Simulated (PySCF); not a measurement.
## Telling isomers of C5H5F3O2 apart by NMR

- σ from GIAO-PBE0/pcSseg-1
- coordinates at the GFN2-xTB level
- code: PySCF 2.14
- one computed conformer, fast rotation and ring inversion assumed for equivalent nuclei, non-relativistic Hamiltonian, no solvent model

Scale: $^{1}$H (σ = 31.72 ppm) and $^{13}$C (σ = 186.93 ppm) against TMS (reference shieldings calculated alike). Splittings of carbon signals by F and P are missing where no couplings were computed. Where no couplings were computed, multiplicities follow the n + 1 count of equivalent neighbours, and m marks all less simple cases (inequivalent or close neighbours, rings, F or P nearby). Shifts are as computed. Against solution values, carbons near 30 ppm lie about +3 ppm off and those near 130 ppm about +5 ppm. Of 1211 compounds with measured shifts, 218 miss one by over three times the rms of a fit or turn the order of signals round; such compounds aren't used in these exercises.

(1) Tabulate the signals of `O=COC1(C(F)(F)F)CC1`, `C=COC(=O)CC(F)(F)F`, `FC(F)OC1=COC[C@H]1F` and their relative energies.

(2) What is the quickest way to tell O=COC1(C(F)(F)F)CC1 from FC(F)OC1=COC[C@H]1F?

(3) What is the quickest way to tell O=COC1(C(F)(F)F)CC1 from C=COC(=O)CC(F)(F)F?

(4) What is the quickest way to tell C=COC(=O)CC(F)(F)F from FC(F)OC1=COC[C@H]1F?

Results:

(1) 
| SMILES | carbon types | δC | δH | E rel. (kcal/mol) |
| --- | --- | --- | --- | --- |
| O=COC1(C(F)(F)F)CC1 | 2×C 1×CH 2×CH2 | 165.4, 133.4, 58.2, 13.9 | 8.02 (s, 1H), 1.43 (m, 2H), 1.39 (m, 2H) | 9.1 |
| C=COC(=O)CC(F)(F)F | 2×C 1×CH 2×CH2 | 165.9, 149.1, 133.4, 104.9, 46.7 | 7.84 (m, 1H), 5.33 (m, 1H), 5.06 (m, 1H), 3.11 (m, 2H) | 0.0 |
| FC(F)OC1=COC[C@H]1F | 1×C 3×CH 1×CH2 | 146.8, 140.5, 123.0, 96.9, 78.7 | 6.84 (m, 1H), 6.80 (m, 1H), 6.25 (m, 1H), 4.79 (m, 1H), 4.69 (m, 1H) | 26.5 |

Energies are electronic energies at PBE0/pcSseg-1 on these geometries, without zero-point or thermal terms, each for the one conformer computed, which needn't be the lowest.

(2) Count the carbon signals: 4 against 5. The first has a three-membered-ring carbon (C) at 58.2 ppm, the second an allylic sp3 CH bonded to F at 96.9 ppm. Their most deshielded carbons lie at 165.4 and 146.8 ppm. In the proton spectra the most deshielded non-exchanging signals are 8.02 (s, 1H) and 6.84 (m, 1H).

(3) Count the carbon signals: 4 against 5. The first has a three-membered-ring carbon (C) at 58.2 ppm, the second a β carbon of an enol-ether or enamine type C=C (CH2) at 104.9 ppm. Their most deshielded carbons lie at 165.4 and 165.9 ppm.

(4) Both give the same number of carbon signals, but DEPT or the intensities differ. The first has an sp3 CH2 α to a carbonyl at 46.7 ppm, the second an allylic sp3 CH bonded to F at 96.9 ppm. Their most deshielded carbons lie at 165.9 and 146.8 ppm. In the proton spectra the most deshielded non-exchanging signals are 7.84 (m, 1H) and 6.84 (m, 1H).

Cost: 3 timed runs behind this (PBE0/pcSseg-1 NMR shielding; inputs of 15 atoms) took 24 to 32 s of wall time each, on one thread of Arm Neoverse V1 (where recorded). Some hosts were shared with other jobs.
